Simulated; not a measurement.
Reactions of C2H7AlSe (`[CH3][AlH][Se]C`).

Computed with an electronic-structure code on PBE0-D4/def2-TZVP structures; ΔE is electronic, products minus reactants. CCSD(T)/CBS is the MP2 limit (def2-TZVPP, def2-QZVPP) plus CCSD(T) − MP2 in def2-TZVPP, frozen cores. This one scheme is used for every species, atoms too. Double bonds are as drawn, so ΔE can hold a change between cis and trans. Functionals use def2-TZVPP. B3LYP here is the variant with VWN-RPA as its local correlation; programs differ in this. No spin–orbit coupling; open shells (•) take unrestricted orbitals. Spin–orbit coupling would lower the free atoms: a little for Al, C; clearly for Se. Elements past krypton have def2 core potentials. Bonds to Br, Se, Sn are less sure, by a few kJ/mol each and by 10 to 20 or more in all where they break to atoms, as the def2 sets lack core-valence functions. Scalar relativity is left out up to krypton. One conformer a species, not always the lowest. Close contacts that the SMILES don't draw, and that count in the energies: S···Al 2.56 Å in `[CH3][AlH][O]CS`.

| reaction | HF/CBS(def2) (kJ/mol) | PBE0-D4 (kJ/mol) | B3LYP-D4 (kJ/mol) | PBE-D4 (kJ/mol) | CCSD(T)/CBS(def2) (kJ/mol) |
| --- | --- | --- | --- | --- | --- |
| `[CH3][AlH][Se]C` → Al• + 2 C• + 7 H• + Se• | 2810 | 3731 | 3729 | 3764 | 3744 |
| `[CH3][AlH][Se]C` + `BS` → `C[Se][AlH][BH]S` + CH₄ | 23 | 4 | 9 | 1 | 10 |
| `[CH3][AlH][Se]C` + `COCS` → `[CH3][AlH][O]CS` + dimethyl selenide | -57 | -70 | -69 | -70 | -72 |
| `[CH3][AlH][Se]C` + `C[SiH2][SnH3]` → `[CH3][AlH][SiH2][SnH3]` + dimethyl selenide | 154 | 142 | 147 | 136 | 149 |
| `[CH3][AlH][Se]C` + `[SiH3]SCC=S` → `C[Se]CC=S` + `[CH3][AlH][S][SiH3]` | -24 | -28 | -28 | -29 | -28 |
| `[CH3][AlH][Se]C` + `B[Se][SiH2]C` → `C[SiH2][Se][Se]C` + `[BH2][AlH][CH3]` | 221 | 222 | 216 | 217 | 229 |
| `[CH3][AlH][Se]C` + HCl → `[CH3][AlH][Cl]` + `C[SeH]` | -66 | -46 | -51 | -44 | -48 |
| `[CH3][AlH][Se]C` + `F/C=C(\F)Br` → `C[Se][AlH][F]` + `C/C(Br)=C\F` | -269 | -246 | -253 | -238 | -267 |
| `[CH3][AlH][Se]C` + `NC[SiH3]` → `[CH3][AlH][NH]C[SiH3]` + `C[SeH]` | 26 | 29 | 19 | 26 | 26 |
| `[CH3][AlH][Se]C` → `[CH3][Al]([CH3])[SeH]` | -56 | -60 | -57 | -58 | -60 |

Largest T1 diagnostic: 0.018, for Al•.

Wall-clock times of runs on species here (2 to 15 atoms): PBE-D4/def2-TZVPP single point (24 runs), 0.25 to 6 s each on 2 to 4 threads, plus one NVIDIA H100 GPU for one of the runs; B3LYP-D4/def2-TZVPP single point (24 runs), 0.25 to 11 s each on 2 to 4 threads, plus one NVIDIA H100 GPU for one of the runs; MP2/def2-QZVPP single point (20 runs), 4.6 to 45 s each on 2 to 4 threads, plus one NVIDIA H100 GPU for one of the runs; CCSD(T)/def2-TZVPP single point (24 runs), 0.25 s to 5.9 min each on 2 to 4 threads, plus one NVIDIA H100 GPU for 2 of the runs. They ran on various AMD EPYC, Arm Neoverse and Intel Xeon processors (where recorded). Some hosts and some GPUs were shared, so the times are rough. The program was a development build.
